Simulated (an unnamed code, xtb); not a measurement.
One start relaxed at several levels (xtb for GFN2-xTB, else the unnamed code in def2-TZVP; the unnamed code runs restricted): TiH2(CH3)2, start shape: trigonal monopyramidal, C at the apex.

```xyz
11

Ti    -0.2646    -1.2507    -0.1366
C      0.4968     0.3633     1.5623
H      0.6635    -0.1543     2.5070
H      1.4271     0.8262     1.2332
H     -0.2628     1.1328     1.6993
C     -0.3946     0.5619    -1.8003
H     -0.0963     1.5027    -1.3376
H      0.2724     0.3398    -2.6333
H     -1.4175     0.6464    -2.1672
H     -1.8518    -1.6866     0.9890
H      1.4279    -2.2817     0.0844
```
Charge 0, spin multiplicity 1.

The start has about Cs symmetry, which a relaxation tends to keep; saddle points are then followed down their imaginary modes, and whether a run stops on one can hang on numerical noise. Bonds are judged by distance (1.2 times the sum of covalent radii, 1.32 for bridging hydrogen, 1.5 where pieces are held stiffly; atoms across a flat four-ring of two O, N, S or halogen bridges, and doubly bridged s-block atoms, are not joined).

```tsv
level	first stationary point	lowering from it (kcal/mol)	final structure	point group	C–Ti bonds (Å)	C–H bonds (Å)	Ti–H bonds (Å)	lowest mode (cm⁻¹)	rough cost (core-s, shared machine)
GFN2-xTB	first-order saddle, 97i cm⁻¹	0.5	same bonds, four-coordinate with largest angles of 123° and 108°	C2v	2.109	1.101 to 1.107	1.686	83	-
PBE	first-order saddle, 86i cm⁻¹	0.5	same bonds, tetrahedral	C2v	2.046	1.100 to 1.106	1.729	94	500
PBE0	first-order saddle, 70i cm⁻¹	0.3	same bonds, tetrahedral	C2v	2.035	1.093 to 1.098	1.713	80	700
```
